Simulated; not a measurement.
Q: The mean radii <r> (bohr) of the occupied orbitals of an atom or ion are listed with their occupations. Method: scalar-relativistic Kohn-Sham, exchange-only B88, spin-unpolarised, spherical densities, finite nucleus; Fermi nuclear charge, rms radius of each element as measured or else 0.836 A^(1/3) + 0.57 fm; computed with a radial shooting solver on a logarithmic mesh with Libxc functionals.

orbital  occ.      <r>
1s          2  0.01105
2s          2  0.04635
2p          6  0.04520
3s          2   0.1202
3p          6   0.1278
3d         10   0.1173
4s          2   0.2572
4p          6   0.2835
4d         10   0.2927
4f         14   0.2806
5s          2   0.5154
5p          6   0.5893
5d         10   0.6740
6s          1    1.100
6p          6    1.373
5f         14   0.8835
6d          2    1.963
7p          1    3.293

Name the element and its charge.

A: Z = 105, dubnium, charge +3: Db3+ in [Xe] 4f14 5d10 5f14 6s1 6p6 6d2 7p1. The 1s radius gives Z: for a bare nucleus <r> = (2 gamma + 1)/(2Z) with gamma = sqrt(1 - (Z/c)^2), 0.01088 bohr for Z = 105, and screening makes it slightly larger (0.01105 here). The occupations add up to 102, and the charge is Z minus that.

Run time: the run behind this took 0.21 s of wall time on one thread (processor not recorded).
